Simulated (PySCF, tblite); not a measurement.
A database entry of computed molecular properties. Lists by class give the value and the number of equivalent atoms.

```json
{
 "formula": "C3H11NOSi3",
 "smiles": "CN1[SiH2]C(=O)[SiH2][C@H]1[SiH3]",
 "charge": 0,
 "multiplicity": 1,
 "geometry_level": "GFN2-xTB",
 "atoms_angstrom": [
  ["C", -1.676, -0.548, 1.249],
  ["N", -0.417, -0.559, 0.557],
  ["Si", 0.021, -1.879, -0.446],
  ["C", 1.787, -1.25, -0.874],
  ["O", 2.584, -1.835, -1.575],
  ["Si", 2.059, 0.467, -0.04],
  ["C", 0.222, 0.75, 0.428],
  ["Si", -0.702, 1.937, -0.763],
  ["H", -2.469, -0.077, 0.657],
  ["H", -1.585, -0.003, 2.192],
  ["H", -1.974, -1.572, 1.465],
  ["H", -0.755, -2.076, -1.681],
  ["H", 0.0, -3.1, 0.36],
  ["H", 2.593, 1.49, -0.936],
  ["H", 2.902, 0.316, 1.149],
  ["H", 0.194, 1.215, 1.424],
  ["H", -0.814, 1.301, -2.077],
  ["H", -2.043, 2.253, -0.262],
  ["H", 0.065, 3.18, -0.836]
 ],
 "electronic_structure_code": "PySCF",
 "results": {
  "GFN2-xTB geometry": {
   "point_group": "C1",
   "rotational_constants_GHz": [1.531, 1.026, 0.753]
  },
  "PBE0/pcSseg-1 ground state and GIAO shieldings, non-relativistic": {
   "dipole_D": 3.19,
   "homo_eV": -6.14,
   "lumo_eV": -1.86,
   "shift_vs_computed_TMS_C_by_class_ppm": [
    [328.0, 1],
    [42.1, 1],
    [32.6, 1]
   ],
   "shift_vs_computed_TMS_H_by_class_ppm": [
    [4.37, 1],
    [4.33, 1],
    [4.28, 1],
    [4.06, 3],
    [3.82, 1],
    [3.13, 3],
    [3.03, 1]
   ],
   "shielding_other_nuclei_by_class_ppm": [
    ["N", 240.9, 1],
    ["O", -949.3, 1],
    ["Si", 421.9, 1],
    ["Si", 425.7, 1],
    ["Si", 430.5, 1]
   ],
   "charges_hirshfeld_e_by_atom": [-0.07, -0.17, 0.34, 0.0, -0.21, 0.32, -0.15, 0.29, 0.03, 0.04, 0.05, -0.08, -0.07, -0.06, -0.07, 0.03, -0.07, -0.08, -0.08]
  },
  "GFN2-xTB harmonic vibrations, gas phase": {
   "strongest_ir_bands_cm-1_km_per_mol_modes": [
    [765.5, 350.9, 1],
    [782.2, 336.1, 1],
    [2236.4, 343.6, 1],
    [2256.1, 306.9, 1],
    [2267.5, 366.0, 1],
    [2283.1, 413.6, 1]
   ],
   "zpe_kcal_per_mol": 78.6
  }
 }
}
```

The rotational constants make it an asymmetric top with κ = (2B − A − C)/(A − C) = -0.30, nearer the prolate limit (−1). The dipole matches unit charges of opposite sign 0.66 Å apart (1 e·Å = 4.8032 D). The zero-point energy, half the sum of the 51 harmonic wavenumbers, equals 27480 cm⁻¹ or 329 kJ/mol.

 NMR classes are plain means over equivalent atoms (diastereotopic ones count apart unless rotation or inversion swaps them), as if these changed places fast; in this geometry the members of some classes differ.

One conformer stands for the species.

Wall time with 19 atoms in the input: PBE0/pcSseg-1 NMR shielding in PySCF, 1.7 min, on one thread of AMD EPYC. Time covers all that its run computed. The hosts were shared with other jobs.
